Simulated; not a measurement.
`[F][Zn][CH2][SeH]` + PH₃ → `P[SeH]` + `[CH3][Zn][F]` at 500 K and 1 bar (ligand exchange at the Se–C bond).

Calculated with an electronic-structure code (gas phase, PBE0-D4/def2-TZVP geometries, no zero-point term in ΔE). CCSD(T)/CBS is the MP2 limit (def2-TZVPP, def2-QZVPP) plus CCSD(T) − MP2 in def2-TZVPP, frozen cores. This one scheme is used for every species. For Se outer-core shells are correlated without core-valence functions, which leaves a few kJ/mol of doubt a bond. Scalar relativity is left out up to krypton. Each species was taken in one conformer, which may not be the lowest.

| species | CCSD(T)/CBS energy (Eh) | H − E (kJ/mol) | S (J/(mol·K)) |
| --- | --- | --- | --- |
| `[F][Zn][CH2][SeH]` | -4318.76177 | 134.8 | 397.5 |
| PH₃ | -342.72256 | 81.5 | 231.4 |
| `P[SeH]` | -2743.44381 | 93.6 | 313.2 |
| `[CH3][Zn][F]` | -1918.06698 | 128.2 | 317.0 |

H − E and S are ideal-gas, rigid-rotor, harmonic terms from PBE0-D4/def2-TZVP, for one conformer and one mirror image of each species. 1 Eh = 2625.50 kJ/mol, R = 8.31446 J/(mol·K).

Task: By hand: ΔE, ΔH, ΔS and ΔG.

Result: ΔE = (-2743.44381) + (-1918.06698) − (-4318.76177) − (-342.72256) = -0.02646 Eh = -69.5 kJ/mol. Δ(H − E) = 93.6 + 128.2 − 134.8 − 81.5 = 5.5, so ΔH = -64.0 kJ/mol. ΔS = 313.2 + 317.0 − 397.5 − 231.4 = 1.3 J/(mol·K). ΔG = -64.0 − 500 × (1.3)/1000 = -64.7 kJ/mol.

Task: By hand: the equilibrium constant, and the temperature at which ΔG would vanish if ΔH and ΔS stayed fixed.

Result: log₁₀ K = −ΔG/(RT ln 10) = 6.8. ΔH and −TΔS have one sign here, so there is no such temperature. One of them is within its doubt of zero, so this could turn.

The number of gas molecules stays the same, so ΔS is small and ΔH decides. A doubt of 5 kJ/mol in ΔE shifts log₁₀ K by 0.5 here. Other conformers and mirror images would add mixing entropy, several J/(mol·K) or more a flexible species. These are equilibria of isolated gas molecules and say nothing of rates. Largest T1 diagnostic: 0.016 (customary marks: 0.02 for closed shells, 0.045 for open ones).

Wall-clock times of runs on species here (4 to 7 atoms): PBE0-D4/def2-TZVPP single point (4 runs), 0.65 to 3.1 s each on 2 to 4 threads; CCSD(T)/def2-TZVPP single point (2 runs), 1 to 10 s each on 2 threads; MP2/def2-QZVPP single point, 8.5 s on 2 threads; PBE0-D4/def2-TZVP relaxation (4 runs), 2.5 to 33 s each on 2 to 4 threads; CCSD(T)/def2-QZVPP single point, 10 s on 2 threads; PBE0-D4/def2-TZVP vibrational analysis (4 runs), 8.5 s to 2.5 min each on 2 to 4 threads. They ran on Intel Xeon 6975P-C or Intel Xeon Platinum 8259CL (where recorded). Some hosts were shared, and the program was a development build.
